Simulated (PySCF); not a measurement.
Fine-structure interval of Cf⁸⁵⁺ by level of theory

Cf⁸⁵⁺ [Ne] 3s2 3p1 [3p1/2^1, M_J = 1/2] → Cf⁸⁵⁺ [Ne] 3s2 3p1 [3p3/2^1, M_J = 3/2], as a difference of total energies. Calculation: PySCF 2.14, in an even-tempered Gaussian basis (17 s from 37 bohr⁻², ratio 2.4; 15 p from 48 bohr⁻², ratio 2.4; 4 d from 160 bohr⁻², ratio 2.6; 4 f from 230 bohr⁻², ratio 2.6); the two-component X2C-1e Hamiltonian. Correlated levels: 1s2 frozen; the 50 highest virtual spinors dropped. "Screened" scales the spin-orbit matrix elements by Boettger's factors to mimic the two-electron term; Breit and QED terms are absent.

```csv
method,fine-structure interval (cm⁻¹)
GHF (screened spin-orbit),11878000
GMP2 (screened spin-orbit),11868000
GHF (bare spin-orbit),12187000
```
